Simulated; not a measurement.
Geometry optimisation, RKS PBE0-D4/6-31G*.

input.yaml

```yaml
crystal:
  periodic: [false, false, false]
  atoms:
    - { symbol: B, position_ang: [0.022652, -0.220345, -0.008656] }
    - { symbol: H, position_ang: [-0.055826, -0.498826, 1.148818] }
    - { symbol: C, position_ang: [1.367846, -0.025013, -0.769623] }
    - { symbol: H, position_ang: [1.685842, -1.021299, -1.115987] }
    - { symbol: H, position_ang: [1.292045, 0.606234, -1.659585] }
    - { symbol: H, position_ang: [2.168768, 0.345988, -0.118816] }
    - { symbol: Cl, position_ang: [-1.503859, -0.290032, -0.895875] }
    - { symbol: "N", position_ang: [-0.30224, 2.243956, 1.163521] }
    - { symbol: H, position_ang: [-1.049191, 2.239199, 0.478999] }
    - { symbol: H, position_ang: [0.574114, 2.422352, 0.682533] }
    - { symbol: H, position_ang: [-0.250951, 1.305786, 1.596271] }
basis:
  gaussian: { orbitals: "6-31G*" }
hamiltonian:
  xc: pbe0
  dispersion: d4
relax:
  f_tol: 0.03
  max_steps: 50
```

Run as:

```bash
$ dft run input.yaml --threads 1 --pin off --max-ram 2048MiB --backend cpu --events-out ev --progress --plain --runs-dir out
```

Q: Where does it end, and by what steps?

A: The forces met the threshold. After 8 steps the energy has fallen by 0.068 eV; H11 moved furthest, 0.33 Å.

```
step  energy less start (eV)  largest force component (eV/Å)  accepted
   0                  0.0000                           0.924       yes
   1                 -0.0421                           0.587       yes
   2                 -0.0365                           0.875        no
   3                 -0.0554                           0.302       yes
   4                 -0.0597                           0.490       yes
   5                 -0.0615                           0.171       yes
   6                 -0.0625                           0.381       yes
   7                 -0.0676                           0.046       yes
   8                 -0.0678                           0.024       yes
```

```xyz
11
Properties=species:S:1:pos:R:3
B 0.003 -0.259 -0.012
H -0.072 -0.669 1.109
C 1.353 0.012 -0.744
H 1.688 -0.958 -1.147
H 1.271 0.691 -1.599
H 2.147 0.353 -0.072
Cl -1.512 -0.292 -0.934
N -0.254 2.284 1.084
H -1.039 2.131 0.463
H 0.608 2.250 0.555
H -0.245 1.564 1.798
```

Whether the end is a true minimum wasn't checked by a vibrational analysis.

Time of the run: 63 s on 1 thread of Arm Neoverse N1, on a shared host, peak memory 0.15 GiB.
